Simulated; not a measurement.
Results of a calculation; reference values are marked as such.
Species: Md+. Configuration: [Rn] 5f13 7s1 (the NIST ground configuration).

Level of theory: scalar-relativistic Kohn-Sham, OLYP, spin-polarised, spherical densities, finite nucleus; open shells are filled with parallel spins first (spin-orbit coupling, left out, can overturn this in heavy ions); Fermi nuclear charge, rms radius 5.89 fm (estimated from 0.836 A^(1/3) + 0.57 fm) (a radial shooting solver on a logarithmic mesh with Libxc functionals).

Energy parts (hartree):
total: -35619.2063
kinetic: 43759.7121
electron-nucleus: -91878.6028
Hartree: 13071.8786
exchange-correlation: -572.1942

Orbitals (lengths in bohr, moments of r in powers of bohr):
| orbital | occ. | eigenvalue (hartree) | <r> |
|---|---|---|---|
| 1s up | 1 | -5372.743 | 0.01181 |
| 1s down | 1 | -5372.742 | 0.01181 |
| 2s up | 1 | -1043.124 | 0.04951 |
| 2s down | 1 | -1043.123 | 0.04951 |
| 2p up | 3 | -834.7357 | 0.04751 |
| 2p down | 3 | -834.7352 | 0.04751 |
| 3s up | 1 | -271.1947 | 0.1281 |
| 3s down | 1 | -271.1889 | 0.1281 |
| 3p up | 3 | -214.5411 | 0.1346 |
| 3p down | 3 | -214.5349 | 0.1346 |
| 3d up | 5 | -172.3240 | 0.1231 |
| 3d down | 5 | -172.3190 | 0.1231 |
| 4s up | 1 | -72.81779 | 0.2747 |
| 4s down | 1 | -72.81372 | 0.2747 |
| 4p up | 3 | -54.37744 | 0.3002 |
| 4p down | 3 | -54.37379 | 0.3002 |
| 4d up | 5 | -38.28586 | 0.3100 |
| 4d down | 5 | -38.28174 | 0.3100 |
| 4f up | 7 | -22.10765 | 0.2992 |
| 4f down | 7 | -22.10165 | 0.2992 |
| 5s up | 1 | -16.95403 | 0.5557 |
| 5s down | 1 | -16.93673 | 0.5556 |
| 5p up | 3 | -11.01652 | 0.6317 |
| 5p down | 3 | -10.99529 | 0.6315 |
| 5d up | 5 | -5.47904 | 0.7288 |
| 5d down | 5 | -5.45485 | 0.7286 |
| 5f up | 7 | -0.47029 | 1.076 |
| 5f down | 6 | -0.44643 | 1.080 |
| 6s up | 1 | -2.53948 | 1.227 |
| 6s down | 1 | -2.51820 | 1.228 |
| 6p up | 3 | -1.19258 | 1.576 |
| 6p down | 3 | -1.17470 | 1.575 |
| 7s up | 1 | -0.35371 | 3.462 |
| 7s down | 0 | -0.35217 | 3.547 |

The highest occupied level is 7s up at -9.625 eV. The electron density at the nucleus is 1.497e+07 e/bohr^3 (large components only). For comparison, the ionisation energy in NIST's Atomic Spectra Database is 12.4 eV (semi-empirical). In exact Kohn-Sham theory the highest level is minus the ionisation energy, but local and semilocal functionals leave it too shallow, through self-interaction and a potential that decays too fast; potentials with the right tail come closer. Spin moment in Bohr magnetons: 2. The density falls to 0.001 e/bohr^3 at r = 4.31 bohr. The spin density at the nucleus is 349.5 e/bohr^3 (1s 1.0, 2s -0.8, 3s -5.7, 4s 4.7, 5s -16.4, 6s 14.7, 7s 351.9).

The calculation behind this took 0.24 s (wall time) on one thread (processor not recorded).
